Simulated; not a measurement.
H$_{6}$BP, charge +1, doublet, at a GFN2-xTB geometry (a state made from the parent by changing its charge; the spin is typed, not shown lowest). Base run: the program with SVWN5/def2-SVP.

Here is a job for the program.
Input:
```yaml
crystal:
  periodic: [false, false, false]
  atoms:
    - {symbol: B, position_ang: [0.45246787, 1.03175198, 0.70924270]}
    - {symbol: H, position_ang: [1.55663385, 1.12076363, 1.16677293]}
    - {symbol: H, position_ang: [0.54786695, 1.94634000, -0.05385383]}
    - {symbol: H, position_ang: [-0.12513580, 0.99820092, 1.75477456]}
    - {symbol: P, position_ang: [-0.19992142, -0.43646577, -0.30320099]}
    - {symbol: H, position_ang: [0.47015962, -0.69637951, -1.47983857]}
    - {symbol: H, position_ang: [-1.50405231, -0.32751939, -0.73136377]}
    - {symbol: H, position_ang: [-0.20899039, -1.65317897, 0.34530999]}
basis:
  gaussian:
    orbitals: def2-SVP
hamiltonian:
  xc: {name: SVWN5}
total_charge: 1
magnetization: {spin_polarized: true, initial_magnetization: 1}
```

The base run was repeated with changes; each row names its change, and settings that it needs were set with it.

```
change                                                           ΔE vs base (mEh)
---------------------------------------------------------------  ----------------
base                                                                        0.000
final_grid = 10, 20, 41                                                     0.000
lower_state_search = light                                                  0.000
nuclear_model = gaussian                                                    0.228
point_charge = charge:1.0 position_ang:0.3895, -3.7773, -2.6932             114.3
final_grid = 4, 8, 17                                                       0.014
final_grid = 14, 28, 59                                                     0.000
accuracy = high                                                             0.001
final_grid = 6, 12, 29                                                      0.001
fitting.mean_field = cc-pVTZ-JKFIT                                         -0.033
forces = on                                                                 0.000
```
